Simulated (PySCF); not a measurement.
Match the calculated data to a structure.

All candidates are C5H9ClSi2.

* Polarisability: 125.1 au [CAM-B3LYP/def2-SVPD]
* 1H NMR: chemical shifts (computed TMS as zero) by class: 4.18 (1 H), 4.11 (3 H), 0.79 (1 H), 0.76 (1 H), 0.41 (1 H), 0.40 (1 H), -0.04 (1 H) ppm [GIAO B97-2/pcSseg-1]
* Triplet: lowest triplet excitation (Tamm–Dancoff): 4.49 eV [TDA CAM-B3LYP/def2-SVPD]
* Rotational structure: rotational constants A, B, C: 1.613, 0.540, 0.421 GHz [PBE0-D3(BJ)/def2-SVP]
* Dipole: 2.17 D [CAM-B3LYP/def2-SVPD]
* NMR, other nuclei: isotropic shieldings of nuclei other than C and H, by class: 371 (1 Si), 451 (1 Si), 939 (1 Cl) ppm [GIAO B97-2/pcSseg-1]
* Valence photoelectron: vertical ionisation energy: 10.09 eV [ΔSCF CAM-B3LYP/def2-SVPD]
* UV, first state: lowest singlet excitation: 5.42 eV (229 nm, f = 0.000) [TDDFT CAM-B3LYP/def2-SVPD]
* UV, strongest line: among the 10 lowest singlet transitions: S6 at 7.52 eV (165 nm, f = 0.595) [TDDFT CAM-B3LYP/def2-SVPD]
* 13C NMR: chemical shifts (computed TMS as zero) by class: 115.6 (1 C), 109.5 (1 C), 4.3 (1 C), 3.8 (1 C), 0.3 (1 C) ppm [GIAO B97-2/pcSseg-1]

Electronic properties: PySCF, gas phase, density fitting. Levels stand in brackets. One conformer (not necessarily the lowest) at the PBE0-D3(BJ)/def2-SVP geometry, without solvent, vibrations or thermal averaging. Each NMR value is the plain mean over a class of atoms that symmetry, rotation or inversion makes alike.

Question: Which candidate is it?
A. `CC#C[SiH2]/C(Cl)=C/[SiH3]`
B. `C#C[C@@H]1[SiH2]C[Si@@H]1CCl`
C. `[SiH3]C#C[Si@H](Cl)C1CC1`
D. `ClC[SiH]1C=C[SiH2]C=C1`

Answer: C. It is `[SiH3]C#C[Si@H](Cl)C1CC1`. Numbering: `[SiH3:1][C:2]#[C:3][Si@H:4]([Cl:5])[CH:6]1[CH2:7][CH2:8]1`. Its formula, C5H9ClSi2, gives 3 degrees of unsaturation: 1 ring and 2 π bonds in the structure found. 5 carbons fall into 5 classes; from least to most shielded: alkyne carbon [C3] (115.6 ppm), alkyne carbon [C2] (109.5 ppm), three-membered-ring carbon [C7] (4.3 ppm), three-membered-ring carbon [C8] (3.8 ppm), ring sp3 carbon bound to silicon [C6] (0.3 ppm). Hydrogen classes from least to most shielded: 1 H on a chlorine-bound silicon, Si4 (4.18 ppm), 3 H on an SiH3 silicon, Si1 (4.11 ppm), 1 H on a three-membered-ring carbon, C7 (0.79 ppm), 1 H on a three-membered-ring carbon, C8 (0.76 ppm), 1 H on a three-membered-ring carbon, C7 (0.41 ppm), 1 H on a three-membered-ring carbon, C8 (0.40 ppm), 1 H on an sp3 carbon bound to silicon, C6 (-0.04 ppm). The other shieldings belong to: 371 ppm, chlorine-bound silicon [Si4]; 451 ppm, SiH3 silicon [Si1]; 939 ppm, silicon-bound chlorine [Cl5]. The first electron is taken from the HOMO, whose largest Löwdin shares are 0.29 on each of 2 atoms of one kind (alkyne carbon), 0.08 on the sp3 carbon bound to silicon and 0.07 on the chlorine-bound silicon. The optimised geometry has point group C1 and is an asymmetric top.

The others, at the same levels:
- `C#C[C@@H]1[SiH2]C[Si@@H]1CCl` fails: its computed 13C shifts are 80.6 (1 C), 68.6 (1 C), 32.0 (1 C), 3.8 (1 C), -7.8 (1 C) ppm, 1H shifts are 4.95 (1 H), 4.91 (1 H), 4.67 (1 H), 3.32 (1 H), 3.21 (1 H), 1.76 (1 H), 1.75 (1 H), 0.57 (1 H), 0.33 (1 H) ppm and lowest singlet excitation is 6.00 eV (207 nm, f = 0.005) (against 5.42 eV).
- `ClC[SiH]1C=C[SiH2]C=C1` fails: it has 3 carbon classes against 5; its computed 13C shifts are 155.6 (2 C), 148.9 (2 C), 34.0 (1 C) ppm, 1H shifts are 7.38 (2 H), 7.09 (2 H), 4.56 (1 H), 4.50 (1 H), 4.42 (1 H), 2.86 (2 H) ppm and lowest singlet excitation is 5.60 eV (221 nm, f = 0.001) (against 5.42 eV).
- `CC#C[SiH2]/C(Cl)=C/[SiH3]` fails: its computed 13C shifts are 163.9 (1 C), 140.4 (1 C), 113.1 (1 C), 76.2 (1 C), 6.5 (1 C) ppm, 1H shifts are 7.02 (1 H), 4.43 (2 H), 4.09 (3 H), 2.04 (3 H) ppm and lowest singlet excitation is 5.84 eV (212 nm, f = 0.000) (against 5.42 eV).

Each candidate is one conformer, not necessarily the lowest. The conformers computed, where there is a choice (atom-mapped SMILES and torsion angles):
- `[SiH3:1][C:2]#[C:3][Si@H:4]([Cl:5])[CH:6]1[CH2:7][CH2:8]1`: C3–Si4–C6–C7 -159°
- `[CH:1]#[C:2][C@@H:3]1[SiH2:4][CH2:5][Si@@H:6]1[CH2:7][Cl:8]`: C5–Si6–C7–Cl8 65°
- `[Cl:1][CH2:2][SiH:3]1[CH:4]=[CH:5][SiH2:6][CH:7]=[CH:8]1`: Cl1–C2–Si3–C4 60°
- `[CH3:1][C:2]#[C:3][SiH2:4]/[C:5]([Cl:6])=[CH:7]/[SiH3:8]`: C3–Si4–C5–Cl6 -179°

Wall-clock times with 17 atoms in the input: B97-2/pcSseg-1 NMR shielding (4 runs), 23 to 53 s each; PBE0-D3(BJ)/def2-SVP geometry optimisation, 2.6 min; TDDFT CAM-B3LYP/def2-SVPD (4 runs), 4.3 to 13 min each. They ran on one thread of Arm Neoverse N1 or Arm Neoverse V2. The times give a sense of scale, and aren't a controlled comparison. The hosts were shared, so the times are rough.
